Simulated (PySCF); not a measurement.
# Working out the ionisation energy of At⁺

At⁺ [Xe] 4f14 5d10 6s2 6p4 (3P) → At²⁺ [Xe] 4f14 5d10 6s2 6p3 (4S). Computed with PySCF 2.14 in ANO-RCC-VTZP, with the spin-free X2C one-electron Hamiltonian (Gaussian nucleus). Frozen: [Xe] 4f14 5d10. Energies in hartree (1 hartree = 27.21139 eV):

```tsv
part	At⁺ (lower)	At²⁺ (upper)
UHF	-22865.849284	-22865.235938
CCSD correlation	-0.093429	-0.063599
(T)	-0.002442	-0.001473
```

Q: What does Hartree-Fock give?

A: (-22865.235938) − (-22865.849284) = 0.613346 hartree = 16.690 eV.

Q: What do CCSD and CCSD(T) give?

A: The CCSD correlation energies differ by 0.029830 hartree = 0.812 eV and the triples by 0.000969 hartree = 0.026 eV, so CCSD gives 17.502 eV and CCSD(T) 17.528 eV.

Reference: 17.88 ± 0.02 eV (semi-empirical (NIST evaluation); NIST Atomic Spectra Database, ionization energies), between the lowest levels; spin-orbit coupling is absent from the calculation.

What remains against the reference includes basis incompleteness, the frozen core and higher excitations.
